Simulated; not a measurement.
Reactions of C4H10ClIn, SMILES `CCC[CH](Cl)[InH2]`.

Gas-phase electronic energies from the program, PBE0-D4/def2-TZVP geometries. CBS: MP2 limit from def2 TZ/QZ plus the TZ coupled-cluster correction, frozen cores. Functionals use def2-TZVPP. def2 core potentials past Kr. For Ge, In outer-core shells are correlated without core-valence functions, which leaves a few kJ/mol of doubt a bond. Scalar relativity is left out up to krypton. One conformer a species, not always the lowest.

| reaction | CCSD(T)/CBS(def2) (kJ/mol) |
| --- | --- |
| `CCC[CH](Cl)[InH2]` + silanol → `[SiH3][O][InH2]` + `CCCCCl` | -83 |
| `CCC[CH](Cl)[InH2]` + tert-butylamine → `CC(C)(C)[NH][InH2]` + `CCCCCl` | ? |
| `CCC[CH](Cl)[InH2]` + ethanol → `CC[O][InH2]` + `CCCCCl` | -55 |
| `CCC[CH](Cl)[InH2]` + `C[NH][GeH3]` → `C[N]([GeH3])[InH2]` + `CCCCCl` | -56 |

(1) Fill in the missing values. (Estimate.)

Largest T1 diagnostic: 0.016, for `CC[O][InH2]`.

Answers

(1) The calculation gave: `CCC[CH](Cl)[InH2]` + tert-butylamine → `CC(C)(C)[NH][InH2]` + `CCCCCl`: -45.3 kJ/mol.

Wall times of runs on species here: PBE0-D4/def2-TZVP vibrational analysis (9 runs), 22 s to 5.3 min each. They ran on 2 to 4 threads of AMD EPYC 7R13 or Intel Xeon 6975P-C (where recorded), plus one NVIDIA H100 GPU for 2 of the runs. Some shared hosts and GPUs; development build.
